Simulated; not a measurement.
Reaction: CH4N2S (SMILES S=C(N)N) + H+ → CH5N2S+ (SMILES [NH3+]C(N)=S) (another site lies 22 kcal/mol lower at wB97M-V/def2-TZVPD)
Each species at its own B3LYP-D3(BJ)/def2-TZVP minimum, one conformer.

Total energies in hartree. UHF or UKS for unpaired electrons; spin-orbit terms are left out. Cores are frozen in correlated methods. No relativity.

```csv
species,HF/cc-pV(T+d)Z,CCSD(T)/cc-pV(T+d)Z,HF/cc-pV(Q+d)Z,CCSD(T)/cc-pV(Q+d)Z,CCSD(T)/cc-pV(D+d)Z,CCSDT(Q)/cc-pV(D+d)Z
1: CH4N2S (SMILES NC(N)=S),-546.71733,-547.52953,-546.73226,-547.59597,-547.30898,-547.31152
2: CH5N2S+ (SMILES NC([NH3+])=S),-547.03155,-547.85332,-547.04565,-547.91605,-547.64059,-547.64344
```

### Question
Work out the proton affinity (electronic), positive where energy is released in kcal/mol: take Hartree-Fock from cc-pV(Q+d)Z, extrapolate the CCSD(T) correlation energy as X^-3 (X = 3, 4), and add CCSDT(Q) - CCSD(T) in cc-pV(D+d)Z. 1 hartree = 627.51 kcal/mol.

### Answer

Species 1: correlation (64·(-0.86371) - 27·(-0.81220))/37 = -0.90130; step -0.00254; E1 = -546.73226 + (-0.90130) + (-0.00254) = -547.63610
H+ has no electrons: E = 0
Species 2: correlation (64·(-0.87040) - 27·(-0.82177))/37 = -0.90589; step -0.00285; E2 = -547.04565 + (-0.90589) + (-0.00285) = -547.95439
+1·E1 -1·E2 = 0.31829 hartree = 199.7 kcal/mol.
